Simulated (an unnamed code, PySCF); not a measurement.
B(H)2(OH)(MeCN) (C2H6BNO), SMILES BO.CC#N (of its parts, which are bonded in the computed structure), neutral, multiplicity 1.

Geometry: B3LYP-D3(BJ)/def2-SVP. The structure was generated by enumeration; whether it is a known compound was not checked.

Vertical ionisation energy (IE) and electron affinity (EA) in eV. Rows of orbital energies are one-electron estimates. Where ΔSCF, EOM or ADC give a negative EA the extra electron is unbound and the value depends on the basis.

```csv
level,IE,EA
"−ε(HOMO), −ε(LUMO), ωB97X/def2-TZVP (PySCF)",9.60,-1.84
"−ε(HOMO), −ε(LUMO), PBE/def2-TZVP (PySCF)",5.81,1.49
"ΔSCF, CAM-B3LYP/def2-SVPD (unnamed code), final states of multiplicity 2 and 2",9.70,-1.03
"ΔSCF, PBE/def2-SVPD (unnamed code), final states of multiplicity 2 and 2",9.23,-0.85
```

Question: What vertical singlet–triplet gap does ΔSCF give with CAM-B3LYP/def2-SVPD (unnamed code) and with PBE/def2-SVPD (unnamed code)? (The exact figures need the calculation; the answer reports its results.)

Answer: 5.94 and 5.44 eV (triplet above singlet where positive).
